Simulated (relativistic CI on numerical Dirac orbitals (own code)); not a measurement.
## Energy levels of Hs99+

These numbers are calculated, not measured: Dirac-Coulomb-Breit CI, orbitals from a KLI potential per configuration, QED by a radiative potential, unscaled Slater integrals (own radial code, finite nucleus).

Configurations in the expansion (outside the closed core 1s2): 2s²2p⁵, 2s2p⁶, 2s²2p⁴3s, 2s²2p⁴3p, 2s²2p⁴3d, 2p⁶3s, 2p⁶3p, 2s2p⁵3s, 2p⁶3d, 2s2p⁵3p, 2s²2p⁴4s, 2s²2p⁴4p, 2s2p⁵3d, 2s²2p⁴4d, 2s²2p³3s², 2s²2p⁴4f, 2s²2p³3s3p, 2s²2p⁴5s, 2s²2p³3s3d, 2s²2p⁴5p, 2s²2p³3p², 2s²2p⁴5d, 2s²2p⁴5f, 2s²2p⁴5g, 2s²2p³3p3d, 2s²2p³3d², 2s2p⁴3s², 2s2p⁵4s, 2s2p⁵4p, 2s2p⁴3s3p, 2s2p⁵4d, 2s2p⁵4f, 2s2p⁴3s3d, 2s2p⁴3p², 2s2p⁴3p3d, 2s2p⁵5s. Levels of other configurations are missing.

| No. | Configuration | Term | J | E (eV) | % | Next component (%) | Landé g |
| --- | --- | --- | --- | --- | --- | --- | --- |
| 41 | 2s2p⁵3s | ²P° | 3/2 | 27255.9 | 71 | 27 ⁴P° | 1.343 |
| 42 | 2s2p⁵3s | ²P° | 1/2 | 27362.2 | 71 | 10 2s²2p⁴4p ²P° | 0.892 |
| 43 | 2s2p⁵3s | ²P° | 3/2 | 27392.8 | 75 | 17 ⁴P° | 1.343 |
| 44 | 2p⁴(3P)4p | ⁴D° | 7/2 | 27410.0 | 67 | 33 ²F° | 1.281 |
| 45 | 2p⁴(3P)4p | ²D° | 5/2 | 27412.1 | 51 | 39 ⁴P° | 1.279 |
| 46 | 2p⁴(1D)4p | ²P° | 1/2 | 27423.5 | 42 | 30 ²S° | 1.124 |
| 47 | 2p⁴(3P)4p | ²P° | 3/2 | 27450.9 | 47 | 23 ²D° | 1.268 |
| 48 | 2s2p⁵3p | ²D | 5/2 | 27457.1 | 43 | 38 ⁴D | 1.247 |
| 49 | 2s2p⁵3p | ⁴P | 3/2 | 27463.9 | 44 | 28 ⁴S | 1.568 |
| 50 | 2p⁴(3P)4d | ²F | 7/2 | 27497.5 | 39 | 30 ²G | 1.053 |
| 51 | 2p⁴(1D)4d | ²F | 5/2 | 27500.5 | 29 | 29 ⁴D | 1.091 |
| 52 | 2p⁴(3P)4d | ⁴D | 3/2 | 27500.9 | 29 | 28 ²D | 1.162 |
| 53 | 2p⁴(3P)4d | ⁴P | 1/2 | 27501.4 | 53 | 23 ²P | 1.699 |
| 54 | 2p⁴(1S)4p | ²P° | 3/2 | 27531.8 | 69 | 10 ⁴D° | 1.314 |
| 55 | 2p⁴(1S)4d | ²D | 3/2 | 27608.6 | 47 | 21 2s2p⁵3p ²D | 0.840 |
| 56 | 2s2p⁵3p | ²P | 1/2 | 27616.0 | 43 | 30 ²S | 1.276 |
| 57 | 2s2p⁵3p | ²D | 3/2 | 27620.0 | 39 | 25 2s²2p⁴4d ²D | 0.883 |
| 58 | 2p⁴(3P)4d | ⁴F | 9/2 | 27714.1 | 67 | 33 ²G | 1.215 |
| 59 | 2p⁴(1D)4d | ²F | 7/2 | 27714.6 | 50 | 40 ⁴D | 1.212 |
| 60 | 2p⁴(3P)4d | ²P | 1/2 | 27723.4 | 66 | 20 ²S | 1.112 |
| 61 | 2p⁴(3P)4d | ²D | 5/2 | 27736.8 | 54 | 19 ⁴P | 1.199 |
| 62 | 2p⁴(3P)4d | ²P | 3/2 | 27737.2 | 47 | 32 ²D | 1.192 |
| 63 | 2p⁴(3P)4f | ²G° | 9/2 | 27757.0 | 40 | 31 ²H° | 1.024 |
| 64 | 2p⁴(1D)4f | ²G° | 7/2 | 27758.7 | 35 | 25 ⁴F° | 1.013 |
| 65 | 2p⁴(1D)4f | ²F° | 5/2 | 27760.1 | 36 | 33 ⁴F° | 0.982 |
| 66 | 2p⁴(3P)4f | ⁴D° | 3/2 | 27761.3 | 43 | 33 ²D° | 0.893 |
| 67 | 2p⁴(3P)4f | ⁴D° | 1/2 | 27761.7 | 67 | 33 ²P° | 0.285 |
| 68 | 2p⁴(1S)4d | ²D | 5/2 | 27835.6 | 69 | 9 ⁴D | 1.183 |
| 69 | 2p⁴(3P)4f | ⁴G° | 11/2 | 27855.6 | 67 | 33 ²H° | 1.173 |
| 70 | 2p⁴(1D)4f | ²G° | 9/2 | 27856.5 | 49 | 40 ⁴F° | 1.165 |
| 71 | 2p⁴(1D)4f | ²F° | 7/2 | 27859.7 | 54 | 18 ⁴F° | 1.149 |
| 72 | 2p⁴(3P)4f | ²D° | 3/2 | 27860.3 | 55 | 28 ²P° | 1.025 |
| 73 | 2p⁴(1D)4f | ²D° | 5/2 | 27860.8 | 42 | 34 ²F° | 1.111 |
| 74 | 2p⁴(1S)4f | ²F° | 5/2 | 27872.8 | 66 | 16 ⁴G° | 0.847 |
| 75 | 2p⁴(1S)4f | ²F° | 7/2 | 27971.3 | 69 | 9 ⁴D° | 1.126 |
| 76 | 2p⁴(3P)3p | ⁴D° | 5/2 | 29290.8 | 53 | 34 ⁴P° | 1.377 |
| 77 | 2p⁴(1D)3p | ²P° | 1/2 | 29295.5 | 38 | 28 ⁴P° | 1.519 |
| 78 | 2p⁴(3P)3p | ²D° | 3/2 | 29297.2 | 54 | 24 ²P° | 1.069 |
| 79 | 2p⁴(1D)3p | ²F° | 7/2 | 29298.9 | 67 | 33 ⁴D° | 1.170 |
| 80 | 2p⁴(3P)3p | ⁴S° | 3/2 | 29319.1 | 34 | 28 ²D° | 1.382 |
| 81 | 2p⁴(1D)3p | ²D° | 5/2 | 29323.2 | 69 | 14 ²F° | 1.133 |
| 82 | 2p⁴(1D)3p | ²P° | 1/2 | 29423.5 | 87 | 9 ⁴D° | 0.536 |
| 83 | 2p⁴(3P)3d | ⁴D | 1/2 | 29521.8 | 80 | 16 ²P | 0.139 |
| 84 | 2p⁴(1D)3d | ²G | 7/2 | 29533.6 | 60 | 24 ²F | 0.942 |
| 85 | 2p⁴(3P)3d | ⁴F | 3/2 | 29535.6 | 37 | 29 ⁴D | 0.834 |

Energies count from the lowest computed level; ° marks odd parity. Percentages are summed over parent terms; the parents shown are those of the largest component, closed shells are left out there.

The mean weight of the leading LS term, summed over parents, in these 45 levels is 54 %, and that of the leading jj configuration (from the same eigenvectors) 97 %, so jj coupling describes them better and the LS labels are nominal.

At this charge energies of transitions that change n are usually good to better than 1 %, and those within a shell (Δn = 0) to a few per cent.

LS names give the leading component of a level, which can be under half, so a name can repeat, a term be missing and a line seem to break the LS rules.

The run behind this took 2.1 s of wall time on one thread (processor not recorded).
